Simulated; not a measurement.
The numbers below are computed, except where a source is named.
Task: Pu+, 93 electrons, occupied as [Rn] 5f6 7s1. Code: a radial shooting solver on a logarithmic mesh with Libxc functionals. Model: scalar-relativistic Kohn-Sham, r2SCAN, spin-polarised, spherical densities, finite nucleus; open shells are filled with parallel spins first (spin-orbit coupling, left out, can overturn this in heavy ions); meta-GGA in the generalised Kohn-Sham scheme; Fermi nuclear charge, rms radius 5.8948 fm. Some entries of the table are withheld. Estimate them.

orbital,occ.,eigenvalue (eV),<r> (bohr)
1s up,1,-122315.8,0.01322
1s down,1,-122315.8,0.01322
2s down,1,-23100.84,0.05548
2s up,1,-23100.83,0.05548
2p down,3,-19056.23,0.05199
2p up,3,-19056.22,0.05199
3s up,1,-5891.747,0.1431
3s down,1,-5890.924,0.1431
3p up,3,-4770.863,0.1478
3p down,3,-4770.004,0.1478
3d up,5,-3825.116,0.1347
3d down,5,-3824.468,0.1347
4s up,1,-1531.662,0.3092
4s down,1,-1531.261,0.3093
4p up,3,-1164.463,0.3336
4p down,3,-1164.198,0.3337
4d up,5,-803.3012,0.3460
4d down,5,-802.9770,0.3460
4f up,7,-425.3535,0.3406
4f down,7,-424.6655,0.3405
5s up,1,-347.8663,0.6426
5s down,1,-345.4836,0.6403
5p up,3,-234.0733,0.7236
5p down,3,-230.6753,0.7203
5d up,5,-115.4164,0.8460
5d down,5,-111.0763,0.8422
6s up,1,-57.4771,(1)
6s down,1,-53.5771,(2)
6p up,3,-30.1827,(3)
6p down,3,-27.3750,(4)
7s up,1,-9.4182,3.750
5f up,6,-9.2129,1.381
5f down,0,-4.8003,1.471

Result: 
(1) 6s up <r> (bohr): 1.418
(2) 6s down <r> (bohr): 1.442
(3) 6p up <r> (bohr): 1.762
(4) 6p down <r> (bohr): 1.794

The run behind this took 0.26 s on one thread (processor not recorded).
